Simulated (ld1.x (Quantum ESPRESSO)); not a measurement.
## Wu–Cohen TM dataset for carbon (C), non-relativistic all-electron reference.

C, norm-conserving Troullier–Martins (Kleinman–Bylander form), made with ld1.x (Quantum ESPRESSO) 7.5 (Wu–Cohen, non-relativistic). Core [He], reference 2s1 2p3. Waves: 2p (bound): rc 2.80 bohr; 2s (bound): rc 0.90 bohr. Local part: the s channel. Core correction: Bessel-smoothed model core, default radius (core density twice the valence density).

Does the generator finish with these settings?

Yes, a potential is produced and its reference levels are reproduced.

Estimate the cutoffs (Ry, on a coarse ladder) from which the occupation-weighted sum of valence levels, in a spherical-Bessel basis at the reference potential, stays within 10 and 1 mRy of its value at 400 Ry.

30 Ry and 100 Ry.

Does the potential have ghost states?

No extra level below or beside the all-electron valence levels (p, s, d, f tested).

Which valence shell sets the plane-wave cutoff?

2s: its level needs 100 Ry to come within 1 mRy, against 21 Ry for 2p.

Tests: 2s2 2p2; 2s2 2p1; 2s2 2p0; 2s1 2p2; 2s2 2p1.5; 2s1 2p0; 2s2 2p2.3. Which has the largest error in its energy relative to the reference configuration, and how large is it?

2s1 2p0, with +2424 meV (all-electron minus pseudo) on +74.50 eV.

The run behind this took 0.52 s of wall time on one thread (processor not recorded).
